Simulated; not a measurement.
`N=CBCCF` + H₂O → `N=CBO` + `CCF`  (formal hydrolysis of a B–C bond)

Program: an electronic-structure code. Geometries: PBE0-D4/def2-TZVP. ΔE: electronic, gas phase. CBS: MP2 limit from def2 TZ/QZ plus the TZ coupled-cluster correction, frozen cores. This one scheme is used for every species. Functionals use def2-TZVPP. B3LYP here is the variant with VWN-RPA as its local correlation; programs differ in this. HSE06 is defined as in plane-wave codes. One conformer a species, not always the lowest.

| level | ΔE (kJ/mol) | difference from CCSD(T)/CBS |
| --- | --- | --- |
| BLYP-D4 | -159.6 | -7.2 |
| r2SCAN-D4 | -159.4 | -7.0 |
| PBE0-D4 | -154.5 | -2.1 |
| B3LYP-D4 | -159.4 | -7.0 |
| r2SCAN0-D4 | -158.2 | -5.8 |
| HSE06-D4 | -154.6 | -2.2 |
| PBE-QIDH | -157.5 | -5.1 |
| r2SCAN | -161.0 | -8.6 |
| CCSD(T)/def2-TZVPP | -155.9 | -3.5 |
| MP2/def2-QZVPP | -153.8 | -1.4 |
| CCSD(T)/CBS | -152.4 | 0 |

Largest T1 diagnostic among the species: 0.014.

In def2-TZVPP, CCSD(T) changes the Hartree–Fock value by +9.3 kJ/mol (the triples alone add +0.3 kJ/mol) and MP2 changes it by +9.3 kJ/mol. At CCSD(T), def2-SVP lies −29.9 kJ/mol from the extrapolated value and def2-TZVPP −3.5 kJ/mol.

CCSD(T)/CBS has its own doubt, a few kJ/mol and more with outer-core shells, so smaller differences from it don't rank the levels.

Wall-clock times of runs on species here (3 to 13 atoms): CCSD(T)/def2-QZVPP single point, 1.4 s on 2 threads; PBE0-D4/def2-TZVP vibrational analysis (4 runs), 0.8 s to 5.5 min each on 2 to 4 threads. They ran on Arm Neoverse V1 or Intel Xeon Platinum 8375C (where recorded). Some hosts were shared, so the times are rough. The program was a development build.
